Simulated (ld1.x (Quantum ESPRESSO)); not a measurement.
# Before and after: TM potential for polonium

```
Element                 : polonium (Po)
Generator               : ld1.x (Quantum ESPRESSO) 7.5
Type                    : norm-conserving Troullier–Martins (Kleinman–Bylander form)
Functional              : LDA (PZ)
Relativity              : scalar-relativistic
Frozen core             : [Xe] 4f14
Valence charge          : 16
Reference configuration : 5d10 6s2 6p4
Partial waves           : 6p (bound): rc 1.85 bohr; 5d (bound): rc 1.45 bohr; 6s (bound): rc 1.50 bohr
Local potential         : the s channel
Core correction         : none
```

All-electron outer shells of the reference configuration (LDA (PZ), scalar-relativistic, ld1.x):

```tsv
shell	level (eV)	outermost node (bohr)	outermost maximum (bohr)
5s	-172.13	0.43	0.76
5p	-106.27	0.47	0.83
5d	-33.33	0.50	0.99
6s	-17.20	0.96	1.79
6p	-5.82	1.11	2.30
```

Change: all radii scaled by about 1.30 (s 1.94, p 2.40, d 1.88 bohr).

Cutoffs: the cutoffs (Ry, on a coarse ladder) from which the occupation-weighted sum of valence levels, in a spherical-Bessel basis at the reference potential, stays within 10 and 1 mRy of its value at 400 Ry; they do not see the model core or the augmentation charge, which bear on the density cutoff. Errors are all-electron minus pseudo energies relative to the spin-unpolarised reference configuration.

Question: Predict the effect on cutoff, ghosts and configuration errors.

Answer: The potential gets softer (70 Ry and 140 Ry → 60 Ry and 100 Ry); of the 9 tests that both files solve, the error grows in 7 and shrinks in 0 by more than 15 % and 0.3 meV (median size 2.3 → 3.7 meV); neither file shows a bound ghost. A larger radius leaves more room for a smooth pseudo-wave, so fewer plane waves are needed. More of the atom is replaced by a form fitted at one configuration, so other configurations suffer.

```csv
quantity,base,changed
"cutoff, loose",70 Ry,60 Ry
"cutoff, tight",140 Ry,100 Ry
loose cutoff by channel (10 mRy a level),"p 25 Ry, d 50 Ry, s 40 Ry","p 10 Ry, d 50 Ry, s 25 Ry"
bound ghosts,none,none
"error for 5d10 6s2 6p3, meV [ΔE 9.43 eV]",-2.3,-2.6
"error for 5d10 6s2 6p2, meV [ΔE 26.72 eV]",-2.0,-3.7
"error for 5d10 6s2 6p1, meV [ΔE 52.59 eV]",+1.3,-3.6
"error for 5d9 6s2 6p5, meV [ΔE 29.28 eV]",-104,-208
"error for 5d10 6s1 6p5, meV [ΔE 11.56 eV]",0.0,-3.7
"error for 5d10 6s2 6p4.3, meV [ΔE -1.44 eV]",+0.8,+0.8
"error for 5d10 6s2 6p0, meV [ΔE 87.61 eV]",+4.8,-7.7
"error for 5d10 6s2 6p4 (spin-polarised), meV [ΔE -0.44 eV]",+6.6,+9.2
"error for 5d10 6s2 6p3 (spin-polarised), meV [ΔE 8.22 eV]",+16,+24
```

Of two timed runs behind this, the shorter took 2.2 s of wall time and the longer 2.3 s, on one thread (processor not recorded).
